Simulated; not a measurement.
Basis sets compared for Cu(PH3)Ph (C₆H₈CuP). The state is a singlet with charge 0. Geometry r2SCAN-D4/def2-SVP. The program on 4 threads of Intel Xeon on a shared host; times are rough, and most runs start from earlier orbitals.

Cartesian coordinates in Å:
```
Cu -0.035 0.035 -1.776
P -0.063 0.085 -3.960
H 0.129 1.318 -4.643
H -1.218 -0.335 -4.676
H 0.888 -0.675 -4.696
C -0.003 -0.005 0.120
C -0.534 1.047 0.899
C -0.513 1.026 2.298
C 0.048 -0.063 2.974
C 0.584 -1.122 2.236
C 0.556 -1.088 0.836
H -0.984 1.919 0.406
H -0.936 1.862 2.866
H 0.068 -0.084 4.068
H 1.026 -1.981 2.754
H 0.987 -1.939 0.294
```

The 6-31G sets use Cartesian d functions. B3LYP takes the VWN-RPA correlation. The restricted singlet is unstable towards broken spin symmetry in Hartree–Fock (as tested in another run); at PBE-D4/def2-SVP, PBE-D4/def2-TZVPD, B3LYP-D4/6-31G, B3LYP-D4/def2-TZVP and others this wasn't settled.

Binding counts from free atoms (Cu doublet, P quartet, H doublet, C triplet) in the same basis, without a counterpoise term.

```tsv
level	functions	energy (Eh)	HOMO (eV)	LUMO (eV)	binding per atom (eV)	wall time
PBE-D4/def2-SVP	173	-2214.1126	-4.79	-1.28	4.51	2 s
PBE-D4/def2-TZVP	316	-2214.7324	-5.05	-1.67	4.44	4.1 s
B3LYP-D4/6-31G	112	-2214.9908	-5.34	-0.71	4.25	2 s
B3LYP-D4/def2-TZVP	316	-2215.5240	-5.96	-1.04	4.30	6.5 s
PBE0-D4/def2-SVP	173	-2214.1672	-5.90	-0.42	4.41	2.9 s
PBE0-D4/def2-TZVP (with forces)	316	-2214.7722	-6.13	-0.83	4.34	11 s
```

Task: Estimate the rows for PBE-D4/def2-TZVPD, B3LYP-D4/def2-TZVPD, PBE0-D4/def2-TZVPD.

Result: 
| level | functions | energy (Eh) | HOMO (eV) | LUMO (eV) | binding per atom (eV) | wall time |
| --- | --- | --- | --- | --- | --- | --- |
| PBE-D4/def2-TZVPD | 385 | -2214.7352 | -5.08 | -1.80 | 4.45 | 6.5 s |
| B3LYP-D4/def2-TZVPD | 385 | -2215.5264 | -6.00 | -1.21 | 4.30 | 11 s |
| PBE0-D4/def2-TZVPD | 385 | -2214.7743 | -6.16 | -1.00 | 4.34 | 11 s |
